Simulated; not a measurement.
Kinetic energies: the exact non-interacting value of the Kohn-Sham orbitals and orbital-free approximations, as 100 (|E| - |E exact|)/|E exact|, negative where the magnitude is too small. Species: Lr2+ [Rn] 5f14 7s1; Cd+ [Kr] 4d10 5s1. Method: non-relativistic Kohn-Sham, r2SCAN, spin-polarised, spherical densities, point nucleus; meta-GGA in the generalised Kohn-Sham scheme; computed with a radial shooting solver on a logarithmic mesh with Libxc functionals. Every spin shell is full or empty, so the densities are truly spherical. Functionals are evaluated on that one density, not self-consistently.

| functional | Lr2+ | Cd+ |
|---|---|---|
| exact (hartree) | 33556.8 | 5465.04 |
| Thomas-Fermi | -4.24 | -5.34 |
| von Weizsacker | -67.49 | -57.86 |
| TF + vW/5 | +2.27 | +3.09 |
| LC94 | +0.05 | +0.09 |
| revAPBEK | +0.18 | +0.33 |
| Thakkar | -0.83 | -0.54 |
| Pearson | -0.75 | -0.91 |
| DePristo-Kress | -0.19 | -0.07 |

Of two timed runs behind this, the shorter needed 0.32 s of wall time and the longer 0.51 s, on one thread (processor not recorded).
